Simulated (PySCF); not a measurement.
Molecule: SMILES ClC(Cl)(Cl)Br, CBrCl3.

Atoms are numbered as in `[Cl:1][C:2]([Cl:3])([Cl:4])[Br:5]`.

Geometry PBE0-D3(BJ)/def2-SVP throughout; GIAO in PySCF 2.14, gas phase, one conformer, non-relativistic; equivalent atoms averaged; basis pcSseg-2.

(1) How do the shifts δ (against HCl, TMS, HBr at the same level) depend on the functional? (ppm; last column core-seconds on shared hosts with different chips, so compare them loosely)

(2) Which nucleus moves most, in ppm?

Results:

(1) 
```tsv
functional	kind	Cl1/Cl3/Cl4	C2	Br5	core-s
HF	Hartree–Fock	497.1	112.6	1255.5	34
LDA	LDA	728.8	152.6	1824.7	38
PBE	GGA	680.8	148.1	1715.7	50
BLYP	GGA	694.5	152.7	1760.7	50
BP86	GGA	686.5	148.9	1733.2	50
OPBE	GGA	626.7	140.6	1594.5	50
KT2	GGA	687.4	142.7	1738.3	26
KT3	GGA	650.1	141.6	1663.5	53
B97-D	GGA	664.7	147.9	1713.9	50
B3LYP	global hybrid	646.6	145.4	1646.7	53
PBE0	global hybrid	621.3	139.3	1573.6	53
mPW1PW91	global hybrid	621.0	140.1	1576.4	53
WP04	global hybrid	634.2	155.9	1673.4	33
B97-2	global hybrid	613.9	139.7	1579.1	39
BHandHLYP	global hybrid	587.6	133.5	1498.0	34
CAM-B3LYP	range-separated hybrid	618.9	137.6	1602.2	48
wB97X-D	range-separated hybrid	606.2	135.8	1567.0	48
LC-wPBE	range-separated hybrid	566.0	126.8	1497.5	65
```

(2) Br5 (bromine bonded to C): from 1255.5 ppm with HF to 1824.7 ppm with LDA. The smallest spread is 43.3 ppm, at C2.

Relativistic effects, spin–orbit coupling among them, are left out; they matter for Br and for the light atoms bonded to it.
